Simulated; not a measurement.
Program: an electronic-structure code.

The input (input.yaml):

```yaml
crystal:
  periodic: [false, false, false]
  atoms:
    - { symbol: C, position_ang: [0.125455, -1.299088, 0.761635] }
    - { symbol: O, position_ang: [-0.302893, 0.061334, 0.651097] }
    - { symbol: W, position_ang: [-0.121162, 1.290048, -0.771994] }
    - { symbol: O, position_ang: [-0.961221, 0.687228, -2.135208] }
    - { symbol: O, position_ang: [1.510212, 1.439378, -1.260792] }
    - { symbol: F, position_ang: [-0.870482, 2.948947, -0.315575] }
    - { symbol: H, position_ang: [0.314433, -1.523007, 1.825261] }
    - { symbol: H, position_ang: [-0.802711, -1.833606, 0.488515] }
    - { symbol: H, position_ang: [1.069603, -1.597753, 0.265223] }
basis:
  gaussian: { orbitals: def2-SVP }
hamiltonian:
  xc: pbe
md:
  timestep: 0.5
  n_steps: 25
  ensemble: nve
  temperature: 300.0
  initial_velocities: maxwell_boltzmann
  seed: 473042
  friction: 0.01
scf:
  lower_state_search: "off"
```

Run as:

```bash
$ dft run input.yaml --threads 4 --pin off --max-ram 5120MiB --backend cpu --events-out ev --progress --plain --runs-dir out
```

Task: What does the program answer?

Result: The program refused the input.

```
Error: invalid value for `md.friction`: only applies to ensemble: nvt_langevin or npt_langevin — drop it or switch ensemble
```

Time and hardware: the PBE/def2-SVP dynamics run behind this (9 atoms in its input) lasted 0.03 s of wall time on 4 threads of Arm Neoverse N1. The host was shared, and the program was a development build.
